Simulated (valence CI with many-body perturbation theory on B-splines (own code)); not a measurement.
**Hs XCV: magnetic and hyperfine properties of the levels**

Calculated by valence CI with perturbative core correlation (CI+MBPT): four valence electrons over a frozen Dirac-Fock core [Ne], a basis of 11 s, 11 p, 9 d, 7 f, 5 g, 2 h, 1 i functions for each j, with the one-electron correlation potential Σ1, the two-electron term Σ2, the three-electron term Σ3, Breit, model QED; selected CI, second order for the rest (own B-spline code, finite nucleus).

No measured spectrum was set against this ion. As an estimate, large intervals hold to a few tenths of a per cent, small ones and those within an open d or f shell to about a per cent.

A/g_I is the dipole constant over the nuclear g factor μ/I (μ in nuclear magnetons, uniformly magnetised nucleus), B/Q the quadrupole constant per barn. Both hold the static response of the core; the bare values leave it out. Large factors of s and p1/2 electrons are usually good to 5 to 10 %; those of open d and f shells near neutrality can be off by tens of per cent, and small factors of p3/2, d and f electrons come from cancelling terms and can be off by a factor of two or in sign, in half-filled shells by more. B is blank for J = 1/2, where it vanishes, and for nearly pure S terms. Energies count from the lowest level. Levels with J = 0 are left out.

Levels are named by their leading jj configuration (3d3/2^4 stands for four electrons in 3d with j = 3/2), which in mixed levels can hold well under half, so a name can repeat and another be missing. Letters in brackets count levels of one name in rising energy.

```tsv
Level	E (eV)	g	A/g_I (MHz)	A/g_I bare	B/Q (MHz/b)	B/Q bare
(3s^2 3p1/2 3p3/2) J=1	2423.7	1.473	-4300000	-4230000	951000	942000
(3s^2 3p1/2 3p3/2) J=2	2436.4	1.133	5950000	5870000	1850000	1840000
(3s 3p1/2^2 3p3/2) J=2	2743.1	1.452	1.32e+07	1.29e+07	1810000	1790000
(3s 3p1/2^2 3p3/2) J=1	2776.0	1.020	-9570000	-9390000	756000	750000
(3s^2 3p1/2 3d3/2) J=2	2779.8	0.752	5920000	5850000	430000	436000
(3s^2 3p1/2 3d3/2) J=1	2870.2	0.912	-7040000	-6900000	432000	431000
(3s 3p1/2^2 3d3/2) J=1	3108.0	0.460	-1.23e+07	-1.20e+07	174000	178000
(3s 3p1/2^2 3d3/2) J=2	3121.2	1.076	1.31e+07	1.29e+07	345000	352000
(3s^2 3p1/2 3d5/2) J=2	3275.0	1.263	-3280000	-3220000	274000	275000
(3s^2 3p1/2 3d5/2) J=3	3279.6	1.080	3690000	3650000	311000	313000
(3s 3p1/2^2 3d5/2) J=3	3595.7	1.308	8700000	8570000	302000	304000
(3s 3p1/2^2 3d5/2) J=2	3620.7	1.030	-8360000	-8200000	248000	250000
(3s^2 3p3/2^2) J=2	4876.4	1.300	850000	841000	49400	48900
(3s 3p1/2 3p3/2^2) J=2 [a]	5146.3	1.489	6570000	6470000	130000	129000
(3s 3p1/2 3p3/2^2) J=3	5178.9	1.287	1.21e+07	1.19e+07	102000	101000
(3s 3p1/2 3p3/2^2) J=2 [b]	5208.7	1.105	2350000	2330000	-5550	-5150
(3s 3p1/2 3p3/2^2) J=1 [a]	5214.8	1.213	5790000	5700000	-1160000	-1150000
(3s 3p1/2 3p3/2^2) J=1 [b]	5241.9	1.300	1.28e+07	1.25e+07	1110000	1100000
(3s^2 3p3/2 3d3/2) J=3	5268.3	1.051	1200000	1200000	2140000	2130000
(3s^2 3p3/2 3d3/2) J=1	5290.4	1.129	1430000	1420000	-1000000	-993000
(3s^2 3p3/2 3d3/2) J=2	5293.8	1.036	-684000	-654000	-83700	-83000
(3s 3p1/2 3p3/2 3d3/2) J=2 [a]	5485.6	1.063	2550000	2520000	-121000	-120000
(3s 3p1/2 3p3/2 3d3/2) J=1 [a]	5496.3	1.070	3960000	3920000	-856000	-852000
(3s 3p1/2 3p3/2 3d3/2) J=3 [a]	5505.7	1.089	7580000	7470000	833000	829000
(3s 3p1/2 3p3/2 3d3/2) J=4	5534.2	1.108	9550000	9400000	2120000	2110000
(3s 3p1/2 3p3/2 3d3/2) J=2 [b]	5538.4	1.251	7420000	7310000	-102000	-103000
(3s 3p1/2 3p3/2 3d3/2) J=2 [c]	5553.3	0.897	6620000	6530000	-652000	-643000
(3s 3p1/2 3p3/2 3d3/2) J=3 [b]	5571.4	1.070	5460000	5380000	1320000	1320000
(3s 3p1/2 3p3/2 3d3/2) J=1 [b]	5580.7	1.184	1.89e+07	1.86e+07	570000	568000
(3s 3p1/2 3p3/2 3d3/2) J=3 [c]	5583.5	1.069	3720000	3670000	1790000	1780000
(3s 3p1/2 3p3/2 3d3/2) J=1 [c]	5585.6	1.174	1.86e+07	1.83e+07	477000	474000
(3s 3p1/2 3p3/2 3d3/2) J=2 [d]	5595.1	1.208	1190000	1180000	1090000	1080000
(3s 3p1/2 3p3/2 3d3/2) J=2 [e]	5627.0	0.984	-815000	-784000	96600	99600
(3s 3p1/2 3p3/2 3d3/2) J=1 [d]	5635.6	0.995	-3240000	-3170000	-725000	-721000
```

Time and hardware: the calculation behind this took 3.3 min on one thread of Arm Neoverse V1. The host was shared, so the time is rough.
